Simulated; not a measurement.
Nd I, 60 electrons, occupied as [Kr] 4d10 4f4 5s1.75 5p6 6s2 6p0.25 (fractional occupations, a model configuration). All-electron calculation, Dirac Kohn-Sham, LDA (Slater exchange, Perdew-Wang correlation), spin-unpolarised, spherical densities, point nucleus; open shells are shared between the two j in proportion to 2j + 1. Program: a radial shooting solver on a logarithmic mesh with Libxc functionals.

Radial electron density D(r) = 4 pi r^2 rho(r):

| r (bohr) | D(r) (e/bohr) |
|---|---|
| 0.004853 | 34.54 |
| 0.006683 | 49.35 |
| 0.009203 | 65.08 |
| 0.01257 | 77.04 |
| 0.01731 | 80.81 |
| 0.02384 | 75.53 |
| 0.03284 | 71.11 |
| 0.04522 | 81.32 |
| 0.06227 | 100.5 |
| 0.08576 | 100.1 |
| 0.1181 | 80.31 |
| 0.1626 | 82.59 |
| 0.224 | 88.57 |
| 0.3084 | 53.92 |
| 0.4248 | 34.68 |
| 0.585 | 40.66 |
| 0.8056 | 25.73 |
| 1.109 | 12.17 |
| 1.528 | 7.962 |
| 2.087 | 3.782 |
| 2.874 | 1.302 |
| 3.958 | 0.7263 |
| 5.451 | 0.3591 |
| 7.507 | 0.08753 |
| 10.34 | 0.009937 |
| 14.24 | 0.0005748 |

D(r) has 4 maxima, at r = 0.0165, 0.0731, 0.205, 0.567 bohr, and minima at 0.0321, 0.135, 0.411 bohr, inside which lie 2.02, 11.23, 29.12 electrons.

Cost: the calculation behind this took 0.19 s on one thread (processor not recorded).
